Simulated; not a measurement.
Results of a calculation; reference values are marked as such.
Cf L, 49 electrons, occupied as [Kr] 4d10 4f3. Level of theory: scalar-relativistic Kohn-Sham, BLYP, spin-polarised, spherical densities, finite nucleus; open shells are filled with parallel spins first (spin-orbit coupling, left out, can overturn this in heavy ions); Fermi nuclear charge, rms radius 5.84 fm (estimated from 0.836 A^(1/3) + 0.57 fm) (a radial shooting solver on a logarithmic mesh with Libxc functionals). Some entries of the table are withheld. Estimate them.

orbital,occ.,eigenvalue (eV),<r> (bohr)
1s down,1,-137792.8,0.01240
1s up,1,-137792.8,0.01240
2s up,1,-28261.28,0.05199
2s down,1,-28261.06,0.05198
2p up,3,-23361.70,0.04935
2p down,3,-23361.48,0.04934
3s up,1,-8948.711,0.1337
3s down,1,-8942.956,0.1336
3p up,3,-7602.165,0.1390
3p down,3,-7595.917,0.1389
3d up,5,-6556.889,0.1267
3d down,5,-6552.030,0.1266
4s up,1,-3829.012,0.2755
4s down,1,-3821.012,0.2757
4p up,3,-3357.264,0.2939
4p down,3,-3350.010,0.2942
4d up,5,-2947.001,0.2954
4d down,5,-2939.720,0.2957
4f up,3,-2571.519,(1)
4f down,0,-2562.616,(2)

Answer. 
(1) 4f up <r> (bohr): 0.2732
(2) 4f down <r> (bohr): 0.2735

The run behind this needed 0.2 s of wall time on one thread (processor not recorded).
